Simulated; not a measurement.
Results of a calculation; reference values are marked as such.
Question: Cm4.5+, configuration [Hg] 5f(up 3.5, down 3.5) 6p(up 2.25, down 2.25) (fractional occupations, a model configuration). Code: a radial shooting solver on a logarithmic mesh with Libxc functionals. Model: scalar-relativistic Kohn-Sham, BLYP, spin-polarised, spherical densities, finite nucleus; Fermi nuclear charge, rms radius 5.8153 fm. Some entries of the table are withheld. Estimate them.

| orbital | occ. | eigenvalue (eV) | <1/r> (bohr^-1) |
|---|---|---|---|
| 1s | 2 | -128758.7 | 132.6 |
| 2s | 2 | (1) | 31.29 |
| 2p | 6 | -20074.04 | 25.51 |
| 3s | 2 | -6311.702 | 11.49 |
| 3p | 6 | -5090.189 | 9.880 |
| 3d | 10 | -4095.927 | 9.119 |
| 4s | 2 | (2) | 5.029 |
| 4p | 6 | -1285.450 | 4.376 |
| 4d | 10 | -907.3757 | 3.952 |
| 4f | 14 | -515.4265 | 3.613 |
| 5s | 2 | -418.4646 | (3) |
| 5p | 6 | -292.4459 | 1.975 |
| 5d | 10 | -165.9627 | 1.652 |
| 6s | 2 | -100.0302 | 0.9995 |
| 6p | 4.5 | (4) | 0.8063 |
| 5f | 7 | -50.9414 | (5) |

Answer: 
(1) 2s eigenvalue (eV): -24517.61
(2) 4s eigenvalue (eV): -1683.946
(3) 5s <1/r> (bohr^-1): 2.303
(4) 6p eigenvalue (eV): -68.6332
(5) 5f <1/r> (bohr^-1): 1.133

Run time: the run behind this took 0.45 s of wall time on one thread (processor not recorded).
